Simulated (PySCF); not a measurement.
C2H8FNSi, SMILES C[Si](C)(F)N. Atoms are numbered in the order given.

```xyz
13

C     -0.5704    -0.8003    -1.5654
Si     0.0157     0.0234     0.0000
C     -0.5704    -0.8003     1.5654
N     -0.4819     1.6706     0.0000
F      1.6563    -0.1162     0.0000
H     -1.6705    -0.8090    -1.6183
H     -0.1895    -0.2745    -2.4560
H     -0.2124    -1.8409    -1.6158
H     -0.1895    -0.2745     2.4560
H     -1.6705    -0.8090     1.6183
H     -0.2124    -1.8409     1.6158
H     -0.3810     2.2381     0.8350
H     -0.3810     2.2381    -0.8350
```
Charge 0, spin multiplicity 1.

The structure is a stationary point at ωB97X-D3(BJ)/def2-SVP. The structure was generated by enumeration, and PubChem lists no compound with its InChIKey, so it may never have been made. One conformer was computed; it need not be the lowest.

Two levels are set side by side: PBE/pcSseg-1 (PySCF) and PBE0/pcSseg-1 (PySCF). GIAO shifts against CFCl3 (¹⁹F), NH3 (¹⁵N), TMS (²⁹Si), TMS (¹H), TMS (¹³C) at the same level; non-relativistic, no solvent, atoms listed together averaged. Differences are taken from unrounded values.

| quantity | PBE0 |
|---|---|
| δ(¹³C) of C1, C3 (ppm) | -0.4 |
| δ(²⁹Si) of Si2 (ppm) | 12.7 |
| δ(¹⁵N) of N4 (ppm) | 37.7 |
| δ(¹⁹F) of F5 (ppm) | -146.6 |
| δ(¹H) of H12, H13 (ppm) | 1.17 |

### Question
What does PBE give, and how far is it from PBE0? (An estimate is asked for; the answer gives what the named calculation found.)

### Answer

```
quantity                    PBE  PBE minus PBE0
-----------------------  ------  --------------
δ(¹³C) of C1, C3 (ppm)     -0.7            -0.2
δ(²⁹Si) of Si2 (ppm)       12.9             0.1
δ(¹⁵N) of N4 (ppm)         42.4             4.7
δ(¹⁹F) of F5 (ppm)       -162.2           -15.6
δ(¹H) of H12, H13 (ppm)    1.10           -0.07
```

Rough cost on one machine, each run with all the roots and properties that it gave: PBE0 against PBE within a factor of 2.
